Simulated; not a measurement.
Born–Oppenheimer molecular dynamics of C3H7FOSSi (14 atoms, charge 0, multiplicity 1). It starts from a relaxed structure.

Computed with RKS PBE-D4/STO-3G.

```json
{
 "ensemble": "NVT, Nosé–Hoover chain",
 "time step": "0.5 fs",
 "steps asked": "100",
 "set temperature": "700 K",
 "thermostat": "time constant 100 fs, chain length 3 (defaults)",
 "seed": "377945"
}
```

First frame:

```xyz
14
Properties=species:S:1:pos:R:3
F -0.818 -1.616 1.458
C -0.087 -0.997 0.410
Si 1.816 -1.313 0.534
C -0.400 0.569 0.417
O -1.834 0.867 0.053
C -1.496 1.656 -1.179
S 0.334 1.547 -0.977
H -0.448 -1.393 -0.582
H 2.360 -0.608 1.684
H 2.470 -0.838 -0.676
H 2.062 -2.739 0.683
H -0.166 0.969 1.443
H -1.913 2.696 -1.129
H -1.893 1.171 -2.111
```

**Question.** How far do the bonds stretch over the last three quarters of this one trajectory? (Pairs bonded in most of those frames.)

**Answer.** 
| bond | mean (Å) | spread (Å) | shortest | longest |
| --- | --- | --- | --- | --- |
| F1–C2 | 1.429 | 0.027 | 1.39 | 1.47 |
| C2–Si3 | 1.927 | 0.047 | 1.86 | 1.99 |
| C2–C4 | 1.617 | 0.042 | 1.56 | 1.68 |
| C2–H8 | 1.127 | 0.008 | 1.11 | 1.14 |
| Si3–H9 | 1.459 | 0.019 | 1.43 | 1.49 |
| Si3–H10 | 1.467 | 0.053 | 1.39 | 1.54 |
| Si3–H11 | 1.458 | 0.035 | 1.41 | 1.51 |
| C4–O5 | 1.517 | 0.045 | 1.45 | 1.59 |
| C4–S7 | 1.873 | 0.027 | 1.83 | 1.91 |
| C4–H12 | 1.131 | 0.029 | 1.09 | 1.18 |
| O5–C6 | 1.501 | 0.019 | 1.47 | 1.53 |
| C6–S7 | 1.842 | 0.039 | 1.79 | 1.91 |
| C6–H13 | 1.127 | 0.029 | 1.09 | 1.17 |
| C6–H14 | 1.123 | 0.013 | 1.10 | 1.15 |

Mean temperature of the second half: 371 K. The conserved energy stayed within 0.29 meV per atom of its start (net change 0.17 meV per atom), so the integration is sound. The mean temperature of the second half is 47 % below the set value. A run of 0.05 ps of so small a system gives no equilibrium averages. Limits of this set-up: minimal basis.

Time of the run: 5 min on 1 thread of Arm Neoverse V1 (shared host), peak memory 0.078 GiB.
